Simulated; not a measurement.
Valence configurations of Fm IV (all share [Rn]). Calculated with a radial shooting solver on a logarithmic mesh with Libxc functionals: scalar-relativistic Kohn-Sham, SCAN, spin-unpolarised, spherical densities, finite nucleus; meta-GGA in the generalised Kohn-Sham scheme; Fermi nuclear charge, rms radius 5.89 fm (estimated from 0.836 A^(1/3) + 0.57 fm). Energies are relative to 5f11; eigenvalues in eV.

[
 {"valence": "5f11", "E (eV)": "0.000", "e(5f)": "-34.938", "e(6d)": "-", "e(7p)": "-", "e(7s)": "-"},
 {"valence": "5f10.5 7s0.5", "E (eV)": "6.052", "e(5f)": "-38.369", "e(6d)": "-", "e(7p)": "-", "e(7s)": "-25.285"},
 {"valence": "5f10.5 6d0.5", "E (eV)": "6.122", "e(5f)": "-37.332", "e(6d)": "-24.405", "e(7p)": "-", "e(7s)": "-"},
 {"valence": "5f10 6d1", "E (eV)": "13.007", "e(5f)": "-39.765", "e(6d)": "-25.272", "e(7p)": "-", "e(7s)": "-"},
 {"valence": "5f10 7p1", "E (eV)": "21.193", "e(5f)": "-43.511", "e(6d)": "-", "e(7p)": "-19.447", "e(7s)": "-"},
 {"valence": "5f9 6d2", "E (eV)": "29.216", "e(5f)": "-44.741", "e(6d)": "-26.915", "e(7p)": "-", "e(7s)": "-"},
 {"valence": "5f9 7p2", "E (eV)": "48.550", "e(5f)": "-52.259", "e(6d)": "-", "e(7p)": "-21.626", "e(7s)": "-"},
 {"valence": "5f8 7s1 7p2", "E (eV)": "73.350", "e(5f)": "-59.723", "e(6d)": "-", "e(7p)": "-22.732", "e(7s)": "-32.218"}
]

NIST lists [Rn] 5f11 as the ground configuration; this level of theory agrees among the configurations tried. The energies are those of spherical spin-averaged densities, not of single terms. No valid solution was reached for [Rn] 5f9 7s2; [Rn] 5f10 7s1.

Time and hardware: 10 timed runs behind this (2 unconverged or failed) lasted 0.24 to 2.5 s of wall time each (median 0.25 s), on one thread (processor not recorded).
